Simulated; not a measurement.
Values are calculated unless marked as measured or tabulated.
Pa+, 90 electrons, occupied as [Rn] 5f2 7s2 (the NIST ground configuration).

Code: a radial shooting solver on a logarithmic mesh with Libxc functionals. Model: Dirac Kohn-Sham, BLYP, spin-unpolarised, spherical densities, finite nucleus; open shells fill j = l - 1/2 first; Fermi nuclear charge, rms radius 5.6995 fm.

Energy parts (eV):
| part | energy |
|---|---|
| total | -742530.75 |
| kinetic | 902956.80 |
| electron-nucleus | -1909711.17 |
| Hartree | 277011.79 |
| exchange-correlation | -12788.17 |

Orbitals (lengths in bohr, moments of r in powers of bohr; <r^-3> diverges for s and p1/2; r(90%) holds 90 % of the orbital's charge):
\begin{tabular}{lrrrrrr}
orbital & occ. & eigenvalue (eV) & <r^-3> & r(90%) & <1/r> & small-component weight \\ \hline
1s1/2 & 2 & -112644.9 & - & 0.0257 & 120.1 & 1.24e-01 \\
2s1/2 & 2 & -20957.66 & - & 0.0909 & 30.30 & 2.92e-02 \\
2p1/2 & 2 & -20222.23 & - & 0.0788 & 30.28 & 2.94e-02 \\
2p3/2 & 4 & -16596.37 & 33960 & 0.0922 & 22.50 & 2.49e-02 \\
3s1/2 & 2 & -5274.533 & - & 0.221 & 11.04 & 1.00e-02 \\
3p1/2 & 2 & -4935.736 & - & 0.213 & 10.96 & 9.97e-03 \\
3p3/2 & 4 & -4102.851 & 8383 & 0.238 & 8.903 & 8.66e-03 \\
3d3/2 & 4 & -3556.463 & 1490 & 0.213 & 8.806 & 8.56e-03 \\
3d5/2 & 6 & -3386.436 & 1154 & 0.220 & 8.387 & 8.23e-03 \\
4s1/2 & 2 & -1338.140 & - & 0.467 & 4.731 & 3.61e-03 \\
4p1/2 & 2 & -1185.176 & - & 0.470 & 4.624 & 3.51e-03 \\
4p3/2 & 4 & -969.2666 & 2196 & 0.521 & 3.916 & 3.01e-03 \\
4d3/2 & 4 & -722.9275 & 364.9 & 0.531 & 3.735 & 2.80e-03 \\
4d5/2 & 6 & -683.0906 & 275.1 & 0.546 & 3.587 & 2.68e-03 \\
4f5/2 & 6 & -359.6258 & 67.25 & 0.559 & 3.315 & 2.34e-03 \\
4f7/2 & 8 & -349.3581 & 63.02 & 0.567 & 3.260 & 2.29e-03 \\
5s1/2 & 2 & -299.5707 & - & 0.965 & 2.089 & 1.14e-03 \\
5p1/2 & 2 & -240.6303 & - & 1.01 & 1.977 & 1.05e-03 \\
5p3/2 & 4 & -190.3473 & 509.2 & 1.13 & 1.716 & 8.81e-04 \\
5d3/2 & 4 & -103.7930 & 69.08 & 1.30 & 1.491 & 6.91e-04 \\
5d5/2 & 6 & -96.3867 & 51.34 & 1.34 & 1.436 & 6.54e-04 \\
6s1/2 & 2 & -52.2965 & - & 2.15 & 0.8795 & 2.76e-04 \\
6p1/2 & 2 & -35.3987 & - & 2.43 & 0.7777 & 2.20e-04 \\
6p3/2 & 4 & -27.1510 & 80.46 & 2.77 & 0.6706 & 1.71e-04 \\
7s1/2 & 2 & -9.6040 & - & 5.41 & 0.3340 & 4.51e-05 \\
5f5/2 & 2 & -9.4247 & 4.982 & 2.54 & 0.8739 & 2.65e-04 \\
5f7/2 & 0 & -8.7117 & 4.514 & 2.63 & 0.8491 & 2.51e-04 \\
\end{tabular}

The highest occupied level is 5f5/2 at -9.425 eV. For comparison, the ionisation energy in NIST's Atomic Spectra Database is 11.9 eV (semi-empirical). In exact Kohn-Sham theory the highest level is minus the ionisation energy, but local and semilocal functionals leave it too shallow, through self-interaction and a potential that decays too fast; potentials with the right tail come closer. The density falls to 0.001 e/bohr^3 at r = 5.04 bohr. The electron density at the nucleus is 5.725e+06 e/bohr^3. Summed over all electrons, <r^2> = 85.56 bohr^2, which gives a Langevin (diamagnetic) susceptibility term of -67.8 x 10^-6 cm^3/mol.

Beside tabulated values, note that spin-unpolarised runs miss the spin-polarisation part of the exchange energy of open shells.

Run time: the run behind this took 0.21 s on one thread (processor not recorded).
